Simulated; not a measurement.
Pm+, configuration [Kr] 4d10 4f5 5s2 5p5 6s1 7s1 (not the ground configuration).

All-electron calculation, scalar-relativistic Kohn-Sham, PW91, spin-polarised, spherical densities, point nucleus; open shells are filled with parallel spins first (spin-orbit coupling, left out, can overturn this in heavy ions). Program: a radial shooting solver on a logarithmic mesh with Libxc functionals.

Energy parts (eV):
total: -272678.11
kinetic: 290858.35
electron-nucleus: -662219.17
Hartree: 104931.45
exchange-correlation: -6248.75

Orbitals (lengths in bohr, moments of r in powers of bohr; r(max) is where P^2 peaks; r(90%) holds 90 % of the orbital's charge):
orbital  occ.  eigenvalue (eV)   r(max)  r(90%)      <r>      <r^2>
1s up       1        -45043.06  0.01479  0.0419  0.02318  0.0007315
1s down     1        -45042.98  0.01479  0.0419  0.02318  0.0007315
2s up       1        -7334.875  0.08379   0.153  0.09895    0.01156
2s down     1        -7334.812  0.08379   0.153  0.09895    0.01156
2p up       3        -6551.833  0.06761   0.142  0.08710   0.009259
2p down     3        -6551.756  0.06761   0.142  0.08710   0.009259
3s up       1        -1610.477   0.2386   0.382   0.2606    0.07758
3s down     1        -1608.945   0.2385   0.382   0.2604    0.07748
3p up       3        -1364.628   0.2338   0.387   0.2589    0.07765
3p down     3        -1363.097   0.2337   0.387   0.2587    0.07754
3d up       5        -1027.520   0.1918   0.369   0.2363    0.06572
3d down     5        -1026.323   0.1917   0.368   0.2361    0.06558
4s up       1        -332.6774   0.5521   0.852   0.5932     0.3971
4s down     1        -328.7073   0.5519   0.852   0.5929     0.3967
4p up       3        -252.0586   0.5762   0.914   0.6283     0.4489
4p down     3        -248.0691   0.5760   0.913   0.6279     0.4484
4d up       5        -138.2262   0.6029    1.04   0.6890     0.5509
4d down     5        -134.1914   0.6024    1.04   0.6886     0.5504
5s up       1         -56.8717    1.281    2.04    1.419      2.259
5s down     1         -53.5370    1.289    2.06    1.433      2.307
5p up       3         -37.0000    1.445    2.39    1.640      3.039
5p down     2         -34.1061    1.460    2.43    1.665      3.137
4f up       5         -17.4107   0.6368    1.71   0.9905      1.289
4f down     0         -13.5510   0.6371    1.80    1.024      1.404
6s up       1         -12.2495    3.157    5.00    3.491      13.65
6s down     0         -10.7612    3.242    4.95    3.486      13.51
7s up       1          -4.6686    7.256    10.3    7.465      61.45

The highest occupied level is 7s up at -4.669 eV. The configuration is held as typed, so some empty levels lie below it. Summed over all electrons, <r^2> = 111.9 bohr^2, which gives a Langevin (diamagnetic) susceptibility term of -88.6 x 10^-6 cm^3/mol. Spin moment in Bohr magnetons: 8.

The run behind this took 0.38 s on one thread (processor not recorded).
